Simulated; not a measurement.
Isoelectronic series with 49 electrons, all held in the configuration [Kr] 4d10 4f3, which need not be the ground one along the series. Method: scalar-relativistic Kohn-Sham, LDA (Slater exchange, Perdew-Wang correlation), spin-unpolarised, spherical densities, finite nucleus; Fermi nuclear charge, rms radius of each element as measured or else 0.836 A^(1/3) + 0.57 fm; computed with a radial shooting solver on a logarithmic mesh with Libxc functionals. Total energies (hartree) and orbital eigenvalues (hartree) (* marks an orbital that is empty in some or all of the ions):

ion	E (hartree)	5s*	4f	4d
Er19+	-12945.0682	-15.59765	-16.87241	-23.16997
Yb21+	-13877.2666	-18.22963	-20.23807	-26.99644
Hf23+	-14847.3229	-21.05502	-23.86711	-31.08703
W25+	-15855.9281	-24.07563	-27.75702	-35.44065
Os27+	-16903.7870	-27.29366	-31.90589	-40.05665
Pt29+	-17991.7494	-30.71186	-36.31225	-44.93466
Hg31+	-19120.6157	-34.33319	-40.97496	-50.07457
Pb33+	-20291.3321	-38.16111	-45.89313	-55.47645
Po35+	-21504.8393	-42.19936	-51.06605	-61.14051
Rn37+	-22762.0734	-46.45192	-56.49317	-67.06709

Timing: 10 timed runs behind this took 0.09 to 0.14 s of wall time each (median 0.12 s), on one thread (processor not recorded).
